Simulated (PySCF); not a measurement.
Ionisation energy along the 5-electron series

Calculated with PySCF 2.14 and a two-component X2C-1e Hamiltonian (Gaussian nucleus, no Breit or QED terms), each ion in its own even-tempered basis scaled to its charge; GMP2 freezes nothing and drops the highest virtual spinors. Values in eV. NIST values: (m) measured, (s) semi-empirical, (t) theoretical.

```tsv
ion	configuration	GHF (spin-free)	GMP2 (spin-free)	GHF (screened spin-orbit)	GMP2 (screened spin-orbit)	NIST
At⁸⁰⁺	[He] 2s2 2p1	24066.8	24066.9	26118.1	26115.3	26090 ± 150 (t)
Rn⁸¹⁺	[He] 2s2 2p1	24691.1	24691.3	26864.0	26861.1	26830 ± 160 (t)
Fr⁸²⁺	[He] 2s2 2p1	25324.7	25324.9	27625.6	27622.7	27590 ± 170 (t)
```

Between Z = 85 and Z = 87 the GMP2 (screened spin-orbit) value grows as Z to the power 2.41.
